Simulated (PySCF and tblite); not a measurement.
Results of a calculation; reference values are marked as such.
3 regioisomers of C₉H₉F:

```json
{"isomer": "A", "SMILES": "[F:1][CH2:2][c:3]1[cH:4][cH:5][c:6]2[c:7]([cH:8]1)[CH2:9][CH2:10]2"}
{"isomer": "B", "SMILES": "[F:1][CH2:2][c:3]1[cH:4][cH:5][cH:6][c:7]2[c:8]1[CH2:9][CH2:10]2"}
{"isomer": "C", "SMILES": "[F:1][CH2:2][C@@H:3]1[CH2:4][c:5]2[cH:6][cH:7][cH:8][cH:9][c:10]21"}
```

Each isomer is a Boltzmann average at 298.15 K over at most 4 conformers: GFN2-xTB geometries, energies PBE0/pcSseg-1 (D3(BJ) added where defined), GIAO shieldings PBE0/pcSseg-1, GFN2-xTB thermal terms. Programs: PySCF with density fitting and tblite.

What shifts does each isomer give (ppm; of two unlike H on one atom, a is the less shielded)?


A: ¹H (against TMS): 7.40 (H8, 1H), 7.38 (H5, 1H), 7.30 (H4, 1H), 5.95 (H2, 2H), 3.29 (H9, 2H), 3.28 (H10, 2H). ¹³C (against TMS): 151.9 (C7), 149.6 (C6), 143.3 (C3), 127.3 (C5), 125.9 (C4), 122.1 (C8), 87.4 (C2), 30.4 (C9), 30.4 (C10). ¹⁹F (against CFCl3): -264.8 (F1).

B: ¹H (against TMS): 7.55 (H5, 1H), 7.40 (H4, 1H), 7.25 (H6, 1H), 5.98 (H2, 2H), 3.29 (H10, 2H), 3.28 (H9, 2H). ¹³C (against TMS): 151.5 (C7), 145.6 (C8), 138.5 (C3), 132.7 (C5), 125.9 (C6), 125.8 (C4), 86.4 (C2), 31.2 (C10), 30.2 (C9). ¹⁹F (against CFCl3): -269.2 (F1).

C: ¹H (against TMS): 7.58 (H7, 1H), 7.53 (H8, 1H), 7.44 (H9, 1H), 7.42 (H6, 1H), 4.96 (H2a, 1H), 4.78 (H2b, 1H), 3.78 (H3, 1H), 3.46 (H4a, 1H), 3.06 (H4b, 1H). ¹³C (against TMS): 150.9 (C10), 150.1 (C5), 133.5 (C7), 132.4 (C8), 128.2 (C6), 127.4 (C9), 89.2 (C2), 45.6 (C3), 34.5 (C4). ¹⁹F (against CFCl3): -248.3 (F1).

Unscaled ¹⁹F shifts at such levels can be off by tens of ppm; differences between conformers or isomers are more reliable. Shifts are unscaled: against experiment ¹³C can be off by 15 ppm or more and ¹H by 0.8 ppm. The minima are those of GFN2-xTB; planar forms about aryl–S or allylic bonds may be saddles in DFT.

The run behind this (19 atoms in its input) took 5.2 min on one thread of AMD EPYC 7B13, with a peak memory of 1.1 GiB. The host was shared, so the time is rough.
